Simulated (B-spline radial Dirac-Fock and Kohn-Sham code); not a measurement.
## What relativity does to the binding energies of Bh³⁴⁺

System: bohrium as Bh³⁴⁺, [Xe] 4f14 5d5 (predicted ground configuration).

Both columns are ΔSCF binding energies of the configuration average from an atomic code on a B-spline grid: non-relativistic Hartree-Fock with a point nucleus, and Dirac-Fock with a finite nucleus and the Coulomb interaction alone, averaged over the two j levels with weights 2j+1.

| shell | Hartree-Fock (eV) | Dirac-Fock (eV) | shift (eV) | shift (%) |
| --- | --- | --- | --- | --- |
| 1s | 139257.1 | 171204.9 | +31947.82 | +22.94 |
| 2s | 25955.5 | 35068.1 | +9112.64 | +35.11 |
| 2p | 25239.2 | 28438.7 | +3199.43 | +12.68 |
| 3s | 7722.7 | 10135.5 | +2412.84 | +31.24 |
| 3p | 7363.3 | 8304.6 | +941.32 | +12.78 |
| 3d | 6699.2 | 6675.7 | -23.53 | -0.35 |
| 4s | 2883.1 | 3598.7 | +715.54 | +24.82 |
| 4p | 2706.8 | 2983.4 | +276.59 | +10.22 |
| 4d | 2378.5 | 2374.6 | -3.85 | -0.16 |
| 4f | 1920.8 | 1853.4 | -67.40 | -3.51 |
| 5s | 1371.8 | 1605.6 | +233.77 | +17.04 |
| 5p | 1286.2 | 1376.0 | +89.81 | +6.98 |
| 5d | 1139.4 | 1139.8 | +0.39 | +0.03 |

Relativity binds 1s, 2s, 2p, 3s, 3p, 4s, 4p, 5s, 5p, 5d more strongly, among those listed most of all 2s in relative terms, and 3d, 4d, 4f more weakly, because the contracted s and p shells screen the nucleus better.

Values without a named source are computed, but for edge energies of neutral atoms, which are taken from tables.
